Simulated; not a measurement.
All-electron atom: S2+ in [Ne] 3s2 3p2 (the NIST ground configuration).

All-electron calculation, scalar-relativistic Kohn-Sham, r2SCAN, spin-polarised, spherical densities, finite nucleus; open shells are filled with parallel spins first; meta-GGA in the generalised Kohn-Sham scheme; Fermi nuclear charge, rms radius 3.2611 fm. Program: a radial shooting solver on a logarithmic mesh with Libxc functionals.

Energy parts (Ry):
total: -795.95343
kinetic: 799.12930
electron-nucleus: -1872.63359
Hartree: 327.48303
exchange-correlation: -49.93218

Orbitals (lengths in bohr, moments of r in powers of bohr; <r^-3> diverges for s and p1/2; r(90%) holds 90 % of the orbital's charge):
| orbital | occ. | eigenvalue (Ry) | <r^-3> | r(90%) | <1/r> |
|---|---|---|---|---|---|
| 1s up | 1 | -179.7683 | - | 0.173 | 15.66 |
| 1s down | 1 | -179.7325 | - | 0.173 | 15.66 |
| 2s up | 1 | -17.80830 | - | 0.746 | 3.083 |
| 2s down | 1 | -17.78650 | - | 0.746 | 3.080 |
| 2p up | 3 | -13.61141 | 81.76 | 0.733 | 2.965 |
| 2p down | 3 | -13.56901 | 81.57 | 0.733 | 2.963 |
| 3s up | 1 | -3.04817 | - | 2.35 | 0.8640 |
| 3s down | 1 | -2.78002 | - | 2.38 | 0.8609 |
| 3p up | 2 | -2.15902 | 7.397 | 2.65 | 0.7643 |
| 3p down | 0 | -1.90631 | 7.289 | 2.69 | 0.7576 |

The highest occupied level is 3p up at -29.375 eV. The electron density at the nucleus is 2955 e/bohr^3 (large components only). The density falls to 0.001 e/bohr^3 at r = 3.37 bohr. Summed over all electrons, <r^2> = 14.90 bohr^2, which gives a Langevin (diamagnetic) susceptibility term of -11.8 x 10^-6 cm^3/mol.

Cost: the calculation behind this needed 0.1 s (wall time) on one thread (processor not recorded).
